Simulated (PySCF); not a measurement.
PySCF input (M06-2X/def2-TZVPD):

```python
from pyscf import gto, scf, dft

mol = gto.M(
    atom='''
    K    -0.00000000   -0.00000000   -2.27610594
    I     0.00000000    0.00000000    0.81596251
    ''',
    basis='def2-tzvpd',
    ecp='def2-tzvp',
    charge=-1,
    spin=1,
    symmetry='C2v',
    verbose=4,
)

mf = dft.UKS(mol, xc='m062x').density_fit(auxbasis='def2-universal-jkfit')
mf.grids.level = 4
mf.conv_tol = 1e-9
mf.max_cycle = 100
mf.max_memory = 1500
mf.kernel()
if not mf.converged:
    mf = mf.newton()
    mf.kernel(mf.make_rdm1())
mf.analyze()
```

Output:

```
ECP def2-tzvp not found for  K
PySCF version 2.14.0

[INPUT] verbose = 4
[INPUT] num. atoms = 2
[INPUT] num. electrons = 45
[INPUT] charge = -1
[INPUT] spin (= nelec alpha-beta = 2S) = 1
[INPUT] symmetry C2v subgroup None
[INPUT] Mole.unit = angstrom
[INPUT] Symbol           X                Y                Z      unit          X                Y                Z       unit  Magmom
[INPUT]  1 K      0.000000000000   0.000000000000  -2.276105940000 AA    0.000000000000   0.000000000000  -4.301216857096 Bohr   0.0
[INPUT]  2 I      0.000000000000   0.000000000000   0.815962510000 AA    0.000000000000   0.000000000000   1.541945671813 Bohr   0.0

nuclear repulsion = 81.2915946886622
point group symmetry = Coov, use subgroup C2v
symmetry origin: [0.00000000e+00 0.00000000e+00 4.46185331e-09]
symmetry axis x: [1. 0. 0.]
symmetry axis y: [0. 1. 0.]
symmetry axis z: [0. 0. 1.]
num. orbitals of irrep A1 = 42
num. orbitals of irrep A2 = 9
num. orbitals of irrep B1 = 22
num. orbitals of irrep B2 = 22
number of shells = 33
number of NR pGTOs = 172
number of NR cGTOs = 95
basis = def2-tzvpd
ecp = def2-tzvp

******** <class 'pyscf.df.df_jk.DFSymAdaptedUKS'> ********
method = DFSymAdaptedUKS
initial guess = minao
damping factor = 0
level_shift factor = 0
DIIS = <class 'pyscf.scf.diis.CDIIS'>
diis_start_cycle = 1
diis_space = 8
diis_damp = 0
SCF conv_tol = 1e-09
SCF conv_tol_grad = None
SCF max_cycles = 100
direct_scf = False
number electrons alpha = 23  beta = 22
XC library pyscf.dft.libxc version 7.1.2
    S. Lehtola, C. Steigemann, M. J. T. Oliveira, and M. A. L. Marques,  SoftwareX 7, 1–5 (2018)
XC functionals = m062x
    Y. Zhao and D. G. Truhlar,  Theor. Chem. Acc. 120, 215 (2008)
    Y. Zhao and D. G. Truhlar,  Theor. Chem. Acc. 120, 215 (2008)
radial grids:
    Treutler-Ahlrichs [JCP 102, 346 (1995); DOI:10.1063/1.469408] (M4) radial grids

becke partition: Becke, JCP 88, 2547 (1988); DOI:10.1063/1.454033
pruning grids: <function nwchem_prune>
grids dens level: 4
symmetrized grids: C2v
atomic radii adjust function: <function treutler_atomic_radii_adjust>
small_rho_cutoff = 0
Freeze 0 electrons in irreps []
    45 free electrons in irreps A1 A2 B1 B2
[...]
beta  HOMO (B2) = -0.130794914236095  LUMO (A1) = 0.055866232679391
  HOMO = 0.00253932974088  LUMO = 0.0558662326794  gap/eV = 1.45110
Extra cycle  E= -897.656790394556  delta_E= -2.5e-11  |g|= 1.73e-06  |ddm|= 3.12e-05
converged SCF energy = -897.656790394556  <S^2> = 0.75085333  2S+1 = 2.0008532
**** SCF Summaries ****
Total Energy =                        -897.656790394555742
Nuclear Repulsion Energy =              81.291594688662229
One-electron Energy =                -1512.897078344761439
Two-electron Energy =                  533.948693261543440
Two-electron Coulomb Energy =          589.735462020244768
DFT Exchange-Correlation Energy =      -55.786768758701363
HOMO-LUMO gap [eV] =                     1.451098941110768
Wave-function symmetry = A1
alpha occupancy for each irrep:     A1   A2   B1   B2
                                    12    1    5    5
beta  occupancy for each irrep:     A1   A2   B1   B2
                                    11    1    5    5
**** MO energy ****
alpha MO #1 (A1 #1), energy= -130.932079373688 occ= 1
alpha MO #2 (A1 #2), energy= -13.4631580818918 occ= 1
alpha MO #3 (B1 #1), energy= -10.7750532790302 occ= 1
alpha MO #4 (B2 #1), energy= -10.7750532779036 occ= 1
alpha MO #5 (A1 #3), energy= -10.7746512087608 occ= 1
alpha MO #6 (A1 #4), energy= -6.88588372172353 occ= 1
alpha MO #7 (A1 #5), energy= -4.87268497073224 occ= 1
alpha MO #8 (B1 #2), energy= -4.87220863956465 occ= 1
alpha MO #9 (B2 #2), energy= -4.87220863580993 occ= 1
alpha MO #10 (A1 #6), energy= -1.84122402181424 occ= 1
alpha MO #11 (B1 #3), energy= -1.8408610326885 occ= 1
alpha MO #12 (B2 #3), energy= -1.8408610299149 occ= 1
alpha MO #13 (A1 #7), energy= -1.84028101370743 occ= 1
alpha MO #14 (A2 #1), energy= -1.84027117444688 occ= 1
alpha MO #15 (A1 #8), energy= -1.36036020476202 occ= 1
alpha MO #16 (B1 #4), energy= -0.68655948518747 occ= 1
alpha MO #17 (B2 #4), energy= -0.686559466543825 occ= 1
alpha MO #18 (A1 #9), energy= -0.686276167514791 occ= 1
alpha MO #19 (A1 #10), energy= -0.55783530449952 occ= 1
alpha MO #20 (A1 #11), energy= -0.140498194252132 occ= 1
alpha MO #21 (B2 #5), energy= -0.131379414514605 occ= 1
alpha MO #22 (B1 #5), energy= -0.131379370436232 occ= 1
alpha MO #23 (A1 #12), energy= 0.0025393297408847 occ= 1
alpha MO #24 (B2 #6), energy= 0.0947926338852536 occ= 0
alpha MO #25 (B1 #6), energy= 0.094792637729844 occ= 0
alpha MO #26 (A1 #13), energy= 0.104196089582712 occ= 0
alpha MO #27 (A1 #14), energy= 0.118810229480569 occ= 0
alpha MO #28 (A1 #15), energy= 0.143968739749056 occ= 0
alpha MO #29 (B2 #7), energy= 0.14756964970285 occ= 0
alpha MO #30 (B1 #7), energy= 0.147569680588663 occ= 0
alpha MO #31 (B2 #8), energy= 0.174314012229871 occ= 0
alpha MO #32 (B1 #8), energy= 0.174314014536877 occ= 0
alpha MO #33 (A1 #16), energy= 0.186316996621474 occ= 0
alpha MO #34 (A1 #17), energy= 0.187250467107988 occ= 0
alpha MO #35 (A2 #2), energy= 0.187255444473795 occ= 0
alpha MO #36 (B1 #9), energy= 0.211498163154291 occ= 0
alpha MO #37 (B2 #9), energy= 0.211498167046944 occ= 0
alpha MO #38 (A1 #18), energy= 0.246726861952532 occ= 0
alpha MO #39 (A2 #3), energy= 0.276091334861755 occ= 0
alpha MO #40 (A1 #19), energy= 0.276091663564804 occ= 0
alpha MO #41 (A1 #20), energy= 0.284877797589807 occ= 0
alpha MO #42 (A1 #21), energy= 0.309705383700626 occ= 0
alpha MO #43 (B1 #10), energy= 0.316189925802721 occ= 0
alpha MO #44 (B2 #10), energy= 0.316189930631849 occ= 0
alpha MO #45 (B1 #11), energy= 0.413865446063767 occ= 0
alpha MO #46 (B2 #11), energy= 0.413865445510934 occ= 0
alpha MO #47 (A1 #22), energy= 0.417226052934514 occ= 0
alpha MO #48 (A2 #4), energy= 0.417236417465659 occ= 0
alpha MO #49 (A1 #23), energy= 0.426446619933216 occ= 0
alpha MO #50 (B2 #12), energy= 0.450170347478281 occ= 0
alpha MO #51 (B1 #12), energy= 0.450170360457879 occ= 0
alpha MO #52 (A1 #24), energy= 0.554061383385819 occ= 0
alpha MO #53 (A2 #5), energy= 0.571321183823548 occ= 0
alpha MO #54 (A1 #25), energy= 0.571333907254746 occ= 0
alpha MO #55 (B1 #13), energy= 0.592246645142932 occ= 0
alpha MO #56 (B2 #13), energy= 0.592246669255376 occ= 0
alpha MO #57 (A1 #26), energy= 0.594330254655838 occ= 0
alpha MO #58 (A1 #27), energy= 0.810993830166666 occ= 0
alpha MO #59 (B2 #14), energy= 0.824007022631337 occ= 0
alpha MO #60 (B1 #14), energy= 0.824007046340421 occ= 0
alpha MO #61 (A1 #28), energy= 0.940563066334065 occ= 0
alpha MO #62 (A1 #29), energy= 1.09475303407306 occ= 0
alpha MO #63 (B2 #15), energy= 1.13757914281242 occ= 0
alpha MO #64 (B1 #15), energy= 1.13757914999777 occ= 0
alpha MO #65 (A1 #30), energy= 1.13853058315791 occ= 0
alpha MO #66 (A2 #6), energy= 1.13854584593636 occ= 0
alpha MO #67 (B1 #16), energy= 1.14103548512484 occ= 0
alpha MO #68 (B2 #16), energy= 1.14103548537534 occ= 0
alpha MO #69 (A1 #31), energy= 1.24582104001218 occ= 0
alpha MO #70 (A2 #7), energy= 1.32904133210325 occ= 0
alpha MO #71 (A1 #32), energy= 1.32904555597009 occ= 0
alpha MO #72 (B2 #17), energy= 1.35367721845846 occ= 0
alpha MO #73 (B1 #17), energy= 1.35367722711765 occ= 0
alpha MO #74 (A1 #33), energy= 1.40535478351089 occ= 0
alpha MO #75 (B2 #18), energy= 1.46946238510819 occ= 0
alpha MO #76 (B1 #18), energy= 1.46946244192891 occ= 0
alpha MO #77 (A1 #34), energy= 1.64769613951778 occ= 0
alpha MO #78 (A1 #35), energy= 1.75727126754925 occ= 0
alpha MO #79 (A2 #8), energy= 1.75744254430306 occ= 0
alpha MO #80 (B1 #19), energy= 1.7872391129366 occ= 0
alpha MO #81 (B2 #19), energy= 1.78723911513915 occ= 0
alpha MO #82 (A1 #36), energy= 1.846587148073 occ= 0
alpha MO #83 (B1 #20), energy= 3.36395523098891 occ= 0
alpha MO #84 (B2 #20), energy= 3.36395523104346 occ= 0
alpha MO #85 (A1 #37), energy= 3.3640284863964 occ= 0
alpha MO #86 (A2 #9), energy= 3.36404732578186 occ= 0
alpha MO #87 (B1 #21), energy= 3.37264165978548 occ= 0
alpha MO #88 (B2 #21), energy= 3.37264167924737 occ= 0
alpha MO #89 (A1 #38), energy= 3.40295405474702 occ= 0
alpha MO #90 (A1 #39), energy= 4.53917789920138 occ= 0
alpha MO #91 (B2 #22), energy= 34.7386442629756 occ= 0
alpha MO #92 (B1 #22), energy= 34.7386442641111 occ= 0
alpha MO #93 (A1 #40), energy= 34.8538552849049 occ= 0
alpha MO #94 (A1 #41), energy= 42.9732697686907 occ= 0
alpha MO #95 (A1 #42), energy= 117.77017633305 occ= 0
beta  MO #1 (A1 #1), energy= -130.931334416066 occ= 1
beta  MO #2 (A1 #2), energy= -13.4623919593556 occ= 1
beta  MO #3 (B2 #1), energy= -10.7745890430004 occ= 1
beta  MO #4 (B1 #1), energy= -10.774589038012 occ= 1
beta  MO #5 (A1 #3), energy= -10.7739686031379 occ= 1
beta  MO #6 (A1 #4), energy= -6.88570142322264 occ= 1
beta  MO #7 (A1 #5), energy= -4.872350964752 occ= 1
```
